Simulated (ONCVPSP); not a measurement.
Ir (Z = 77): ONCV pseudisation with PW91, scalar-relativistic reference atom.

| Quantity | Value |
| --- | --- |
| Element | iridium (Ir) |
| Generator | ONCVPSP 4.0.1 |
| Type | optimised norm-conserving Vanderbilt (ONCV) |
| Functional | PW91 |
| Relativity | scalar-relativistic |
| Frozen core | [Kr] 4d10 4f14 |
| Valence charge | 17 |
| Reference configuration | 5s2 5p6 5d7 (charge +2) |
| Partial waves | 5s: rc 1.10 bohr, ncon 5, nbas 9, qcut 7.4 1/bohr, 2 projectors, debl 0.4 Ha; 5p: rc 1.15 bohr, ncon 4, nbas 7, qcut 8.1 1/bohr, 2 projectors, debl 0.9 Ha; 5d: rc 2.10 bohr, ncon 3, nbas 8, qcut 6.4 1/bohr, 1 projector |
| Local potential | polynomial inside 0.95 bohr (lpopt 3, dvloc0 0 Ha) |
| Core correction | Teter function, fcfact 3.5, rcfact 1.75 |

All-electron outer shells of the reference configuration (PW91, scalar-relativistic, ld1.x):

```json
{"shell": "4f", "level (eV)": "-79.97", "outermost node (bohr)": "–", "outermost maximum (bohr)": "0.39"}
{"shell": "5p", "level (eV)": "-72.51", "outermost node (bohr)": "0.54", "outermost maximum (bohr)": "1.01"}
{"shell": "5d", "level (eV)": "-24.49", "outermost node (bohr)": "0.59", "outermost maximum (bohr)": "1.29"}
```

(1) Does this generation succeed?

Answers

(1) No. ONCVPSP 4.0.1 stopped with "ERROR pspot: first pseudo wave function has node, program will stop": the optimised pseudo-wave of the first projector has a node, so the radial equation cannot be inverted for a potential. It happened in the s channel.

Time and hardware: the ONCVPSP run behind this lasted 0.21 s of wall time on one thread (processor not recorded).
